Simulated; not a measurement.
A set of 12 reactions (isomerisation), with CCSD(T)/CBS values in kJ/mol:

```json
{"reaction": "`N[CH]1[CH2][Al]1[F]` → `C[C]1(F)[NH][AlH]1`", "ΔE": "109.7"}
{"reaction": "`C=CC(=N)F` → `NC1(F)C=C1`", "ΔE": "161.0"}
{"reaction": "`C[As](C)[SiH3]` → `C[SiH2]C[AsH2]`", "ΔE": "1.3"}
{"reaction": "`OBC[SiH3]` → `BO[SiH2]C`", "ΔE": "-71.7"}
{"reaction": "`CO[SiH](F)[SiH3]` → `C[SiH](F)[SiH2]O`", "ΔE": "-70.3"}
{"reaction": "`CC1[SiH2]S1` → `SC1C[SiH2]1`", "ΔE": "122.9"}
{"reaction": "`CCBSC` → `CSB(C)C`", "ΔE": "-55.1"}
{"reaction": "`[CH3][Al]([CH3])[C]#N` → `N=[CH][Al]1[CH2][CH2]1`", "ΔE": "311.4"}
{"reaction": "`C=C=[C](F)[SnH3]` → `FC1=[CH][SnH2][CH2]1`", "ΔE": "-113.4"}
{"reaction": "`CC1(F)C=N1` → `NC1=C(F)C1`", "ΔE": "103.4"}
{"reaction": "`N[CH]1[CH2][Al]1[F]` → `FC[N]1[CH2][AlH]1`", "ΔE": "150.2"}
{"reaction": "`C1=NCOC1` → `OC1=NCC1`", "ΔE": "11.3"}
```

Calculated with an electronic-structure code (gas phase, PBE0-D4/def2-TZVP geometries, no zero-point term in ΔE). CCSD(T)/CBS is the MP2 limit (def2-TZVPP, def2-QZVPP) plus CCSD(T) − MP2 in def2-TZVPP, frozen cores. Functionals use def2-TZVPP. B3LYP here is the variant with VWN-RPA as its local correlation; programs differ in this. Elements past krypton have def2 core potentials. For As, Sn outer-core shells are correlated without core-valence functions, which leaves a few kJ/mol of doubt a bond. Scalar relativity is left out up to krypton. Each species was taken in one conformer, which may not be the lowest.

(1) Give the mean, mean absolute and largest difference (level minus CCSD(T)/CBS, kJ/mol) for: B3LYP-D4, ωB97M-V, B2PLYP, PBE, r2SCAN, PBE0, B3LYP, HF/def2-TZVPP, SCS-MP2/def2-TZVPP, CCSD(T)/def2-TZVPP, MP2/def2-QZVPP, HF/CBS(def2), MP2/CBS(def2), CCSD/CBS(def2). (Estimate.)

The largest T1 diagnostic in the set is 0.014, for `C[C]1(F)[NH][AlH]1` (customary mark 0.02).

CCSD(T)/CBS is a level of theory with its own doubt, and the functionals carry their triple-zeta basis error, so these figures describe this set and don't rank the functionals.

## Answers

(1) Computed: 
| level | mean | mean absolute | largest |
| --- | --- | --- | --- |
| B3LYP-D4 | 0.9 | 8.3 | 31.4 |
| ωB97M-V | -2.8 | 5.2 | 10.8 |
| B2PLYP | 1.7 | 5.0 | 19.0 |
| PBE | -4.1 | 11.0 | -37.2 |
| r2SCAN | -1.9 | 5.7 | -15.0 |
| PBE0 | -5.0 | 8.3 | -28.0 |
| B3LYP | 1.4 | 8.4 | 34.5 |
| HF/def2-TZVPP | 5.9 | 16.3 | 39.1 |
| SCS-MP2/def2-TZVPP | 2.1 | 4.2 | 17.7 |
| CCSD(T)/def2-TZVPP | 1.6 | 3.3 | 7.7 |
| MP2/def2-QZVPP | -0.8 | 6.4 | -14.3 |
| HF/CBS(def2) | 5.8 | 16.2 | 38.8 |
| MP2/CBS(def2) | -1.5 | 7.5 | -17.0 |
| CCSD/CBS(def2) | 0.1 | 1.7 | 5.0 |

Wall times of runs on species here (9 to 14 atoms): PBE0-D4/def2-TZVPP single point (23 runs), 1.4 to 9.1 s each; B3LYP-D4/def2-TZVPP single point (23 runs), 2.1 to 13 s each; wB97M-V/def2-TZVPP single point (23 runs), 4 to 28 s each; MP2/def2-QZVPP single point (23 runs), 8.5 to 74 s each; CCSD(T)/def2-TZVPP single point (23 runs), 33 s to 7.3 min each; PBE0-D4/def2-TZVP vibrational analysis (16 runs), 63 s to 11 min each. They ran on 2 to 4 threads of various AMD EPYC, Arm Neoverse and Intel Xeon processors (where recorded). Some hosts were shared with other jobs. The program was a development build.
